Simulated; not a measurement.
Program: an electronic-structure code. Geometries: PBE0-D4/def2-TZVP. ΔE: electronic, gas phase. CBS: MP2 limit from def2 TZ/QZ plus the TZ coupled-cluster correction, frozen cores. For Br outer-core shells are correlated without core-valence functions, which leaves a few kJ/mol of doubt a bond. Scalar relativity is left out up to krypton. One conformer a species, not always the lowest.

Reaction (redistribution): `C[SiH2][SiH2]Br` + `BSC(F)[SiH3]` → `BS[SiH2][SiH2]C` + `FC([SiH3])Br`

`C[SiH2][SiH2]Br`:

```xyz
11

C     0.414   -1.410    0.889
Si   -0.383   -0.598   -0.598
Si   -0.013    1.711   -0.557
Br   -0.738    2.472    1.419
H     1.496   -1.271    0.874
H     0.206   -2.482    0.899
H     0.025   -0.975    1.812
H    -1.855   -0.819   -0.605
H     0.173   -1.142   -1.870
H     1.427    2.065   -0.651
H    -0.753    2.449   -1.612
```

`BSC(F)[SiH3]`:

Cartesian coordinates in Å:
```
B 0.153 -0.184 2.456
S 0.849 -0.702 0.925
C 0.250 0.517 -0.277
F 1.268 1.405 -0.587
Si -0.344 -0.349 -1.868
H 0.403 -0.862 3.404
H -0.540 0.785 2.512
H -0.552 1.081 0.205
H -1.532 -1.168 -1.523
H -0.704 0.687 -2.867
H 0.749 -1.210 -2.381
```

`BS[SiH2][SiH2]C`:

Cartesian coordinates in Å:
```
B -0.824 -2.159 1.498
S -1.890 -1.250 0.411
Si -1.164 0.769 0.735
Si 0.986 0.959 -0.168
C 0.970 0.445 -1.969
H -0.982 -3.340 1.542
H 0.008 -1.612 2.157
H -2.129 1.651 0.023
H -1.227 1.077 2.187
H 1.456 2.366 -0.019
H 1.896 0.084 0.622
H 1.976 0.491 -2.393
H 0.322 1.100 -2.555
H 0.602 -0.579 -2.071
```

`FC([SiH3])Br`:

```xyz
8

F    -1.813    0.321   -0.589
C    -0.855   -0.361    0.106
Si    0.890    0.289   -0.290
Br   -1.170   -0.144    2.020
H    -0.995   -1.428   -0.076
H     1.119    0.155   -1.752
H     1.861   -0.543    0.459
H     0.962    1.709    0.122
```

```csv
species,CCSD/CBS(def2) energy (Eh)
`C[SiH2][SiH2]Br`,-3193.76474
`BSC(F)[SiH3]`,-853.05530
`BS[SiH2][SiH2]C`,-1044.20588
`FC([SiH3])Br`,-3002.59421
```

Q: Work out ΔE.

A: ΔE = (-1044.20588) + (-3002.59421) − (-3193.76474) − (-853.05530) = 0.01995 Eh = +52.4 kJ/mol. CCSD(T)/CBS gives +50.3 kJ/mol.

Largest T1 diagnostic among the species: 0.014.

From PBE to PBE0 (25 % exact exchange), in def2-TZVPP and without D4, ΔE moves by +3.2 kJ/mol. In def2-TZVPP, CCSD(T) changes the Hartree–Fock value by −11.5 kJ/mol (the triples alone add −2.0 kJ/mol) and MP2 changes it by −10.8 kJ/mol.

Wall-clock times of runs on species here (8 to 14 atoms): PBE0-D4/def2-TZVPP single point (4 runs), 2.1 to 4.3 s each; PBE0-D4/def2-TZVP relaxation (4 runs), 22 to 64 s each; PBE0-D4/def2-TZVP vibrational analysis, 2.7 min; CCSD(T)/def2-TZVPP single point (4 runs), 94 s to 4.2 min each. They ran on 4 threads of various AMD EPYC and Arm Neoverse processors (where recorded). Some hosts were shared with other jobs. The program was a development build.
